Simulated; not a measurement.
`CS[Si]O[SiH3]` + `N[AsH2]` → `N[AsH][SiH3]` + `CS[Si]O`  (ligand exchange at the Si–O bond)

Calculated with an electronic-structure code (gas phase, PBE0-D4/def2-TZVP geometries, no zero-point term in ΔE). CBS: MP2 limit from def2 TZ/QZ plus the TZ coupled-cluster correction, frozen cores. This one scheme is used for every species. DFT in def2-TZVPP. For As outer-core shells are correlated without core-valence functions, which leaves a few kJ/mol of doubt a bond. Scalar relativity is left out up to krypton. Each species was taken in one conformer, which may not be the lowest.

Question: Is it downhill or uphill in electronic energy at CCSD(T)/CBS, and by how much? (Estimate.)

Answer: the program gave: Uphill: ΔE = +66.3 kJ/mol.

Question: What do these levels give: ωB97M-V, CCSD/def2-TZVPP, HF/def2-QZVPP, MP2/def2-QZVPP, SCS-MP2/def2-QZVPP, CCSD/CBS(def2)? (Estimate.)

Answer: Computed: ωB97M-V 66.5, CCSD/def2-TZVPP 72.3, HF/def2-QZVPP 92.5, MP2/def2-QZVPP 68.5, SCS-MP2/def2-QZVPP 75.1, CCSD/CBS(def2) 69.1 kJ/mol.

Largest T1 diagnostic among the species: 0.014.

From PBE to PBE0 (25 % exact exchange), in def2-TZVPP and without D4, ΔE moves by +6.0 kJ/mol. In def2-TZVPP, CCSD(T) changes the Hartree–Fock value by −20.6 kJ/mol (the triples alone add −2.8 kJ/mol) and MP2 changes it by −20.6 kJ/mol.

Wall times of runs on species here (6 to 11 atoms): PBE0-D4/def2-TZVPP single point (4 runs), 1.3 to 4 s each; PBE0-D4/def2-TZVP vibrational analysis (3 runs), 45 s to 2.5 min each. They ran on 2 to 4 threads of various AMD EPYC, Arm Neoverse and Intel Xeon processors. The hosts were shared, and the program was a development build.
